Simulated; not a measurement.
Two members of one family (Series CuX(CO)), computed with an electronic-structure code in the gas phase. The two geometries come from different levels. Binding counts from free atoms in the multiplicity of their measured ground term, without zero-point energy. Names give formal oxidation states. The structures are stationary points that may keep the symmetry of their start.

First: Cu(CO)(SiH3) (singlet, charge 0, B3LYP-D4/def2-SVP geometry).

```xyz
7

Cu   -0.3408    0.4495    0.6794
C    -1.0787    1.4433    2.1134
O    -1.5214    2.0453    2.9629
Si    0.5592   -0.7501   -1.0910
H    -0.1577   -2.0405   -1.3781
H     1.9955   -1.1441   -0.8903
H     0.5438   -0.0034   -2.3964
```

```tsv
level	HOMO (eV)	LUMO (eV)	gap (eV)	binding per atom (eV)
PBE-D4/def2-SVP	-5.68	-3.34	2.34	3.71
PBE-D4/def2-TZVPD	-5.89	-3.56	2.33	3.62
r2SCANh-D4/def2-TZVP	-6.31	-3.01	3.31	3.51
PBE0-D4/def2-TZVP	-6.65	-2.56	4.09	3.48
r2SCAN0-D4/def2-TZVP	-6.76	-2.48	4.28	3.43
```

Metal–donor distances: 1 × C 1.89 Å, 1 × Si 2.32 Å.

Second: Cu(CO)Me (singlet, charge 0, PBE-D4/def2-SVP geometry).

```
atom   x (Å)   y (Å)   z (Å)
 Cu1  -0.313  -0.107   0.486
  C2  -1.336  -0.378   1.967
  O3  -1.998  -0.529   2.893
  C4   0.744   0.204  -1.086
  H5   0.138   0.653  -1.903
  H6   1.180  -0.741  -1.477
  H7   1.586   0.898  -0.880
```

**Question.** Estimate the same table for the second.

**Answer.** 
```tsv
level	HOMO (eV)	LUMO (eV)	gap (eV)	binding per atom (eV)
PBE-D4/def2-SVP	-5.43	-3.04	2.39	4.28
PBE-D4/def2-TZVPD	-5.70	-3.26	2.44	4.18
r2SCANh-D4/def2-TZVP	-6.15	-2.70	3.46	4.01
PBE0-D4/def2-TZVP	-6.61	-2.25	4.35	4.00
r2SCAN0-D4/def2-TZVP	-6.71	-2.17	4.54	3.91
```

Metal–donor distances: 2 × C 1.82 to 1.92 Å.

Time and hardware: 18 timed runs behind this (inputs of 7 atoms) took 0.75 to 32 s of wall time each (median 2.9 s), on 4 threads of Arm Neoverse V1. Of these: PBE-D4/def2-SVP single point (2 runs), 0.75 to 0.8 s each; r2SCAN0-D4/def2-TZVP single point (2 runs), 2.6 to 3.2 s each; PBE-D4/def2-SVP relaxation, 4.9 s; B3LYP-D4/def2-SVP relaxation, 12 s. Each time covers all that its run computed. The hosts were shared with other jobs. The program was a development build.
